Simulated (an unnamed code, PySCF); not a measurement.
Bond stretch in ClLi, triplet (an excited spin state: the ground state is a singlet).

Levels: UKS-B3LYP/6-31G* = unrestricted B3LYP/6-31G*, spherical d run with PySCF 2.14.0; FCI = full CI/cc-pVDZ, frozen core (unnamed code).

Energies relative to the lowest point of each curve between 3.71 and 5.11 Å, where full CI is lowest, in kJ/mol; the last columns give the difference from FCI:

| R / Å | UKS-B3LYP/6-31G* | FCI | UKS-B3LYP/6-31G* − FCI |
|---|---|---|---|
| 1.64 | 261.2 | 282.8 | -21.6 |
| 1.78 | 150.3 | 162.8 | -12.5 |
| 1.90 | 93.2 | 100.4 | -7.2 |
| 2.01 | 60.0 | 63.7 | -3.7 |
| 2.10 | 41.9 | 43.4 | -1.5 |
| 2.17 | 31.8 | 32.0 | -0.2 |
| 2.27 | 21.6 | 20.4 | 1.2 |
| 2.34 | 16.7 | 14.8 | 1.9 |
| 2.41 | 13.0 | 10.7 | 2.3 |
| 2.47 | 10.6 | 8.1 | 2.6 |
| 2.62 | 6.8 | 4.1 | 2.7 |
| 2.72 | 5.3 | 2.7 | 2.6 |
| 2.90 | 3.6 | 1.5 | 2.1 |
| 3.11 | 2.4 | 1.1 | 1.4 |
| 3.33 | 1.6 | 0.8 | 0.8 |
| 3.71 | 0.7 | 0.5 | 0.2 |
| 4.03 | 0.2 | 0.2 | 0.0 |
| 4.57 | 0.0 | 0.0 | 0.0 |
| 5.11 | 0.0 | 0.0 | 0.0 |
| 5.72 | 0.2 | 0.2 | -0.1 |
| 6.63 | 0.4 | 0.5 | -0.2 |
| 7.81 | 0.5 | 0.8 | -0.3 |

UKS-B3LYP/6-31G* is furthest from FCI at 1.64 (-21.6 kJ/mol, below); its mean absolute difference over the points is 3.0 kJ/mol.
